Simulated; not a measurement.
# Molecular dynamics of H8N2OSi

The input (input.yaml):

```yaml
crystal:
  periodic: [false, false, false]
  atoms:
    - { symbol: Si, position_ang: [0.4875, -0.5769, 0.1341] }
    - { symbol: O, position_ang: [-1.4552, -0.199, -0.4747] }
    - { symbol: H, position_ang: [0.4589, -1.7388, -0.7606] }
    - { symbol: H, position_ang: [1.9262, -0.397, 0.4425] }
    - { symbol: "N", position_ang: [-0.1327, -0.442, 1.7212] }
    - { symbol: H, position_ang: [-0.8454, 0.8176, -0.9517] }
    - { symbol: "N", position_ang: [0.4293, 1.228, -0.9801] }
    - { symbol: H, position_ang: [-1.7509, -0.7334, -1.2107] }
    - { symbol: H, position_ang: [0.4287, -0.6999, 2.5119] }
    - { symbol: H, position_ang: [-1.1179, -0.5395, 1.8939] }
    - { symbol: H, position_ang: [0.9081, 1.224, -1.8658] }
    - { symbol: H, position_ang: [0.6633, 2.0569, -0.46] }
magnetization:
  spin_polarized: true
basis:
  gaussian: { orbitals: "6-31G" }
hamiltonian:
  xc: b3lyp
md:
  timestep: 0.5
  n_steps: 130
  ensemble: nve
  temperature: 1000.0
  initial_velocities: maxwell_boltzmann
  seed: 959713
```

Command:

```bash
$ dft run input.yaml --threads 1 --pin off --max-ram 2048MiB --backend cpu --events-out ev --progress --plain --runs-dir out
```

It starts from a rough guess of a transition structure, not a stationary point.

Output, in part (one step line in 2, the closing report, with atoms numbered from 0):

```
md step     0: t =     0.00 fs  T =  1000.0 K  F+E_penalty+E_count = -13032.78761090 eV  E_kin = 1.292600 eV  conserved = -13031.49501091 eV  (25 SCF iters)
md step     2: t =     1.00 fs  T =   881.6 K  F+E_penalty+E_count = -13032.63130165 eV  E_kin = 1.139567 eV  conserved = -13031.49173425 eV  (28 SCF iters)
md step     4: t =     2.00 fs  T =   772.1 K  F+E_penalty+E_count = -13032.48760751 eV  E_kin = 0.998040 eV  conserved = -13031.48956759 eV  (28 SCF iters)
md step     6: t =     3.00 fs  T =   766.2 K  F+E_penalty+E_count = -13032.48160495 eV  E_kin = 0.990339 eV  conserved = -13031.49126568 eV  (28 SCF iters)
md step     8: t =     4.00 fs  T =   800.9 K  F+E_penalty+E_count = -13032.52841730 eV  E_kin = 1.035263 eV  conserved = -13031.49315477 eV  (28 SCF iters)
md step    10: t =     5.00 fs  T =   790.6 K  F+E_penalty+E_count = -13032.51576502 eV  E_kin = 1.021955 eV  conserved = -13031.49381024 eV  (28 SCF iters)
md step    12: t =     6.00 fs  T =   709.8 K  F+E_penalty+E_count = -13032.41084780 eV  E_kin = 0.917526 eV  conserved = -13031.49332182 eV  (28 SCF iters)
md step    14: t =     7.00 fs  T =   607.0 K  F+E_penalty+E_count = -13032.27500326 eV  E_kin = 0.784619 eV  conserved = -13031.49038431 eV  (28 SCF iters)
md step    16: t =     8.00 fs  T =   607.4 K  F+E_penalty+E_count = -13032.27559096 eV  E_kin = 0.785077 eV  conserved = -13031.49051430 eV  (29 SCF iters)
md step    18: t =     9.00 fs  T =   692.6 K  F+E_penalty+E_count = -13032.39051541 eV  E_kin = 0.895240 eV  conserved = -13031.49527502 eV  (29 SCF iters)
md step    20: t =    10.00 fs  T =   681.5 K  F+E_penalty+E_count = -13032.37535683 eV  E_kin = 0.880866 eV  conserved = -13031.49449132 eV  (29 SCF iters)
md step    22: t =    11.00 fs  T =   587.0 K  F+E_penalty+E_count = -13032.24935877 eV  E_kin = 0.758721 eV  conserved = -13031.49063733 eV  (28 SCF iters)
md step    24: t =    12.00 fs  T =   555.5 K  F+E_penalty+E_count = -13032.20836188 eV  E_kin = 0.718048 eV  conserved = -13031.49031389 eV  (29 SCF iters)
md step    26: t =    13.00 fs  T =   611.8 K  F+E_penalty+E_count = -13032.28242178 eV  E_kin = 0.790852 eV  conserved = -13031.49157010 eV  (30 SCF iters)
md step    28: t =    14.00 fs  T =   706.5 K  F+E_penalty+E_count = -13032.40478241 eV  E_kin = 0.913163 eV  conserved = -13031.49161971 eV  (30 SCF iters)
md step    30: t =    15.00 fs  T =   827.9 K  F+E_penalty+E_count = -13032.56210478 eV  E_kin = 1.070189 eV  conserved = -13031.49191589 eV  (28 SCF iters)
md step    32: t =    16.00 fs  T =   959.2 K  F+E_penalty+E_count = -13032.73372502 eV  E_kin = 1.239858 eV  conserved = -13031.49386698 eV  (28 SCF iters)
md step    34: t =    17.00 fs  T =  1028.3 K  F+E_penalty+E_count = -13032.82436960 eV  E_kin = 1.329202 eV  conserved = -13031.49516800 eV  (28 SCF iters)
md step    36: t =    18.00 fs  T =  1010.4 K  F+E_penalty+E_count = -13032.79855248 eV  E_kin = 1.306020 eV  conserved = -13031.49253266 eV  (29 SCF iters)
md step    38: t =    19.00 fs  T =  1003.6 K  F+E_penalty+E_count = -13032.79030497 eV  E_kin = 1.297241 eV  conserved = -13031.49306381 eV  (28 SCF iters)
md step    40: t =    20.00 fs  T =  1001.7 K  F+E_penalty+E_count = -13032.78870022 eV  E_kin = 1.294795 eV  conserved = -13031.49390495 eV  (28 SCF iters)
md step    42: t =    21.00 fs  T =   964.9 K  F+E_penalty+E_count = -13032.74025650 eV  E_kin = 1.247290 eV  conserved = -13031.49296620 eV  (28 SCF iters)
md step    44: t =    22.00 fs  T =   906.5 K  F+E_penalty+E_count = -13032.66557194 eV  E_kin = 1.171780 eV  conserved = -13031.49379231 eV  (29 SCF iters)
md step    46: t =    23.00 fs  T =   799.5 K  F+E_penalty+E_count = -13032.52622314 eV  E_kin = 1.033411 eV  conserved = -13031.49281242 eV  (29 SCF iters)
md step    48: t =    24.00 fs  T =   682.4 K  F+E_penalty+E_count = -13032.37258099 eV  E_kin = 0.882099 eV  conserved = -13031.49048230 eV  (29 SCF iters)
md step    50: t =    25.00 fs  T =   649.9 K  F+E_penalty+E_count = -13032.33003357 eV  E_kin = 0.840011 eV  conserved = -13031.49002264 eV  (29 SCF iters)
md step    52: t =    26.00 fs  T =   717.8 K  F+E_penalty+E_count = -13032.42059807 eV  E_kin = 0.927865 eV  conserved = -13031.49273333 eV  (29 SCF iters)
md step    54: t =    27.00 fs  T =   778.5 K  F+E_penalty+E_count = -13032.50115342 eV  E_kin = 1.006302 eV  conserved = -13031.49485103 eV  (28 SCF iters)
md step    56: t =    28.00 fs  T =   766.6 K  F+E_penalty+E_count = -13032.48306592 eV  E_kin = 0.990965 eV  conserved = -13031.49210077 eV  (28 SCF iters)
md step    58: t =    29.00 fs  T =   784.9 K  F+E_penalty+E_count = -13032.50627446 eV  E_kin = 1.014623 eV  conserved = -13031.49165111 eV  (29 SCF iters)
md step    60: t =    30.00 fs  T =   862.7 K  F+E_penalty+E_count = -13032.60853428 eV  E_kin = 1.115137 eV  conserved = -13031.49339728 eV  (31 SCF iters)
md step    62: t =    31.00 fs  T =   919.5 K  F+E_penalty+E_count = -13032.68340261 eV  E_kin = 1.188550 eV  conserved = -13031.49485261 eV  (31 SCF iters)
md step    64: t =    32.00 fs  T =   885.3 K  F+E_penalty+E_count = -13032.63872613 eV  E_kin = 1.144369 eV  conserved = -13031.49435757 eV  (31 SCF iters)
md step    66: t =    33.00 fs  T =   780.7 K  F+E_penalty+E_count = -13032.50092191 eV  E_kin = 1.009126 eV  conserved = -13031.49179613 eV  (30 SCF iters)
md step    68: t =    34.00 fs  T =   714.0 K  F+E_penalty+E_count = -13032.41321151 eV  E_kin = 0.922878 eV  conserved = -13031.49033373 eV  (29 SCF iters)
md step    70: t =    35.00 fs  T =   750.3 K  F+E_penalty+E_count = -13032.46146353 eV  E_kin = 0.969879 eV  conserved = -13031.49158455 eV  (30 SCF iters)
md step    72: t =    36.00 fs  T =   835.6 K  F+E_penalty+E_count = -13032.57448778 eV  E_kin = 1.080113 eV  conserved = -13031.49437468 eV  (30 SCF iters)
md step    74: t =    37.00 fs  T =   861.1 K  F+E_penalty+E_count = -13032.60747969 eV  E_kin = 1.113061 eV  conserved = -13031.49441825 eV  (30 SCF iters)
md step    76: t =    38.00 fs  T =   842.2 K  F+E_penalty+E_count = -13032.57989662 eV  E_kin = 1.088667 eV  conserved = -13031.49122944 eV  (31 SCF iters)
md step    78: t =    39.00 fs  T =   899.2 K  F+E_penalty+E_count = -13032.65489041 eV  E_kin = 1.162250 eV  conserved = -13031.49264043 eV  (31 SCF iters)
md step    80: t =    40.00 fs  T =   981.4 K  F+E_penalty+E_count = -13032.76419002 eV  E_kin = 1.268557 eV  conserved = -13031.49563341 eV  (32 SCF iters)
md step    82: t =    41.00 fs  T =   951.7 K  F+E_penalty+E_count = -13032.72590212 eV  E_kin = 1.230160 eV  conserved = -13031.49574248 eV  (31 SCF iters)
md step    84: t =    42.00 fs  T =   790.8 K  F+E_penalty+E_count = -13032.51520392 eV  E_kin = 1.022227 eV  conserved = -13031.49297688 eV  (32 SCF iters)
md step    86: t =    43.00 fs  T =   610.7 K  F+E_penalty+E_count = -13032.27953817 eV  E_kin = 0.789453 eV  conserved = -13031.49008503 eV  (32 SCF iters)
md step    88: t =    44.00 fs  T =   536.4 K  F+E_penalty+E_count = -13032.18294890 eV  E_kin = 0.693339 eV  conserved = -13031.48961028 eV  (33 SCF iters)
md step    90: t =    45.00 fs  T =   590.3 K  F+E_penalty+E_count = -13032.25456254 eV  E_kin = 0.763016 eV  conserved = -13031.49154609 eV  (32 SCF iters)
md step    92: t =    46.00 fs  T =   690.5 K  F+E_penalty+E_count = -13032.38613306 eV  E_kin = 0.892494 eV  conserved = -13031.49363924 eV  (31 SCF iters)
md step    94: t =    47.00 fs  T =   756.0 K  F+E_penalty+E_count = -13032.47043866 eV  E_kin = 0.977200 eV  conserved = -13031.49323876 eV  (32 SCF iters)
md step    96: t =    48.00 fs  T =   802.2 K  F+E_penalty+E_count = -13032.52968897 eV  E_kin = 1.036972 eV  conserved = -13031.49271658 eV  (31 SCF iters)
md step    98: t =    49.00 fs  T =   853.9 K  F+E_penalty+E_count = -13032.59693971 eV  E_kin = 1.103734 eV  conserved = -13031.49320615 eV  (31 SCF iters)
md step   100: t =    50.00 fs  T =   883.1 K  F+E_penalty+E_count = -13032.63599242 eV  E_kin = 1.141488 eV  conserved = -13031.49450466 eV  (31 SCF iters)
md step   102: t =    51.00 fs  T =   826.0 K  F+E_penalty+E_count = -13032.56275181 eV  E_kin = 1.067668 eV  conserved = -13031.49508355 eV  (31 SCF iters)
md step   104: t =    52.00 fs  T =   662.6 K  F+E_penalty+E_count = -13032.34902561 eV  E_kin = 0.856486 eV  conserved = -13031.49253953 eV  (32 SCF iters)
md step   106: t =    53.00 fs  T =   497.7 K  F+E_penalty+E_count = -13032.13325534 eV  E_kin = 0.643298 eV  conserved = -13031.48995706 eV  (32 SCF iters)
md step   108: t =    54.00 fs  T =   446.4 K  F+E_penalty+E_count = -13032.06677006 eV  E_kin = 0.577003 eV  conserved = -13031.48976670 eV  (32 SCF iters)
md step   110: t =    55.00 fs  T =   521.3 K  F+E_penalty+E_count = -13032.16566579 eV  E_kin = 0.673868 eV  conserved = -13031.49179824 eV  (31 SCF iters)
md step   112: t =    56.00 fs  T =   639.8 K  F+E_penalty+E_count = -13032.32059150 eV  E_kin = 0.827034 eV  conserved = -13031.49355730 eV  (28 SCF iters)
md step   114: t =    57.00 fs  T =   728.0 K  F+E_penalty+E_count = -13032.43483954 eV  E_kin = 0.941068 eV  conserved = -13031.49377133 eV  (31 SCF iters)
md step   116: t =    58.00 fs  T =   770.6 K  F+E_penalty+E_count = -13032.48986721 eV  E_kin = 0.996101 eV  conserved = -13031.49376647 eV  (31 SCF iters)
md step   118: t =    59.00 fs  T =   770.4 K  F+E_penalty+E_count = -13032.48945237 eV  E_kin = 0.995861 eV  conserved = -13031.49359163 eV  (32 SCF iters)
md step   120: t =    60.00 fs  T =   724.5 K  F+E_penalty+E_count = -13032.43075417 eV  E_kin = 0.936439 eV  conserved = -13031.49431472 eV  (32 SCF iters)
md step   122: t =    61.00 fs  T =   611.4 K  F+E_penalty+E_count = -13032.28323374 eV  E_kin = 0.790347 eV  conserved = -13031.49288625 eV  (32 SCF iters)
md step   124: t =    62.00 fs  T =   486.7 K  F+E_penalty+E_count = -13032.11978543 eV  E_kin = 0.629098 eV  conserved = -13031.49068735 eV  (32 SCF iters)
md step   126: t =    63.00 fs  T =   441.5 K  F+E_penalty+E_count = -13032.06086101 eV  E_kin = 0.570723 eV  conserved = -13031.49013819 eV  (33 SCF iters)
md step   128: t =    64.00 fs  T =   503.6 K  F+E_penalty+E_count = -13032.14207512 eV  E_kin = 0.651004 eV  conserved = -13031.49107137 eV  (32 SCF iters)
md step   130: t =    65.00 fs  T =   633.3 K  F+E_penalty+E_count = -13032.31121828 eV  E_kin = 0.818585 eV  conserved = -13031.49263278 eV  (28 SCF iters)
Total energy: -13032.31144868 eV, -478.9286121210 hartree
Atom 0 at     0.292180    -0.549975     0.125320 Å, force     1.935500    -1.477598    -0.828302 eV/Å
Atom 1 at    -1.346185    -0.390325    -0.646081 Å, force     1.392767     1.850659     0.658825 eV/Å
Atom 2 at     0.560721    -1.982759    -0.736926 Å, force    -0.324011     1.047946     1.048609 eV/Å
Atom 3 at     1.832414    -0.252374     0.221744 Å, force    -0.579949     0.015277     0.133378 eV/Å
Atom 4 at    -0.025421    -0.482871     1.932220 Å, force    -3.285022    -0.508608    -1.343540 eV/Å
Atom 5 at    -0.371447     1.816773    -0.817014 Å, force    -0.837731     0.764791    -0.508554 eV/Å
Atom 6 at     0.516327     1.421974    -1.028955 Å, force     3.800386    -0.677684    -1.586113 eV/Å
Atom 7 at    -1.965388    -1.075006    -0.418887 Å, force    -0.787646    -1.008781     0.145409 eV/Å
Atom 8 at     0.457813    -0.849537     2.717928 Å, force     1.614554    -0.083111     0.279895 eV/Å
Atom 9 at    -1.030095    -0.690962     2.152978 Å, force     0.805097     0.601700    -0.341231 eV/Å
Atom 10 at     0.807087     1.223855    -2.042707 Å, force    -1.946167    -0.030083     1.511858 eV/Å
Atom 11 at     1.391591     1.958942    -0.766238 Å, force    -1.787776    -0.494509     0.829766 eV/Å
Dipole moment:     0.000387     0.473004    -0.031941 e Å
```

The run went to its last step. The conserved energy stayed within 0.46 meV per atom of its start (net change 0.2 meV per atom), so the integration is sound. A run of 0.065 ps of so small a system gives no equilibrium averages. The orbitals stay closed-shell, which can raise the energy where a bond breaks towards radicals; this wasn't checked here. Limits of this set-up: no polarisation functions.

The step under study would form Si1–N7, O2–H6 and break Si1–O2, H6–N7. These pairs go: Si1–N7 2.12 → 2.30 Å, O2–H6 1.28 → 2.42 Å, Si1–O2 2.07 → 1.82 Å, H6–N7 1.34 → 0.99 Å. In the last frame they stand as before the step (other bonds may differ from the relaxed reactants and products). It ends as H3N + H5NOSi. Pairs count as bonded within 1.25 times the sum of covalent radii (0.12 Å more for H–H).

Last frame:

```xyz
12
Properties=species:S:1:pos:R:3
Si 0.292 -0.550 0.125
O -1.346 -0.390 -0.646
H 0.561 -1.983 -0.737
H 1.832 -0.252 0.222
N -0.025 -0.483 1.932
H -0.371 1.817 -0.817
N 0.516 1.422 -1.029
H -1.965 -1.075 -0.419
H 0.458 -0.850 2.718
H -1.030 -0.691 2.153
H 0.807 1.224 -2.043
H 1.392 1.959 -0.766
```

Time of the run: 12 min on 1 thread of Intel(R) Xeon(R) Platinum 8259CL CPU @ 2.50GHz (Skylake/Cascade Lake) (shared host), peak memory 0.19 GiB.
